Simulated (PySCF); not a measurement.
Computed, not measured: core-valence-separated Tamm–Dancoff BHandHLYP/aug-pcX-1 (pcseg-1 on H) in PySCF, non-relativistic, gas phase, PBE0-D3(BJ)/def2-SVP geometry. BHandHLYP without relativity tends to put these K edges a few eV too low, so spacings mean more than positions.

Main lines of an unknown, eV (oscillator strength): C K: 282.1 (0.067), 282.7 (0.043), 284.8 (0.077), 285.7 (0.018), 285.7 (0.016); N K: 399.5 (0.020), 400.0 (0.012), 400.9 (0.034), 402.4 (0.005). Listed: the first five lines at most of each edge with a tenth or more of its strongest line's intensity; roots within 0.03 eV on the same or equivalent atoms are summed. Only the lowest roots were sought, and the top ones are left out.

Task: Which candidate gives them?
A. `COC1=NCCC1`
B. `CC(=O)N=C(C)C`
C. `CN(C)/C=C/C=O`
D. `NC(=O)/C=C/CC`

Result: D. 

- `CC/C=C/C(N)=O`: C K: 282.1 (0.067), 282.7 (0.043), 284.8 (0.077), 285.7 (0.018), 285.7 (0.016); N K: 399.5 (0.020), 400.0 (0.012), 400.9 (0.034), 402.4 (0.005). First C line listed at 282.1 eV, hole on the alkene CH carbon (1s→π*); first N line listed at 399.5 eV, hole on the amide nitrogen.
- `COC1=NCCC1`: C K: 284.9 (0.078), 285.6 (0.014), 285.8 (0.013), 286.0 (0.044), 286.2 (0.016); N K: 397.0 (0.054), 401.7 (0.006). First C line listed at 284.9 eV, hole on the C=N carbon (1s→π*); first N line listed at 397.0 eV, hole on the C=N nitrogen.
- `CC(=O)N=C(C)C`: C K: 283.3 (0.075), 284.3 (0.083), 285.6 (0.010), 285.6 (0.010), 285.7 (0.010); N K: 396.4 (0.052), 399.5 (0.012). First C line listed at 283.3 eV, hole on the imine carbon (1s→π*); first N line listed at 396.4 eV, hole on the imine nitrogen.
- `CN(C)/C=C/C=O`: C K: 283.1 (0.018), 283.3 (0.060), 283.4 (0.085), 285.3 (0.016), 285.4 (0.039); N K: 399.7 (0.025), 402.4 (0.026), 403.0 (0.005). First C line listed at 283.1 eV, hole on the alkene CH carbon; first N line listed at 399.7 eV, hole on the enamine nitrogen.

One conformer each; other structures than these candidates weren't tested.

Conformer computed: `[CH3:1][CH2:2]/[CH:3]=[CH:4]/[C:5]([NH2:6])=[O:7]`: C1–C2–C3–C4 -120°, C3–C4–C5–N6 -179°, H–N6–C5–C4 0°, H–N6–C5–C4 180°.

Cost: 4 timed runs behind this (inputs of 16 atoms) took 28 to 94 s of wall time each, on one thread of various Arm Neoverse and Intel Xeon processors (where recorded). Some hosts were shared with other jobs, which can slow a run.
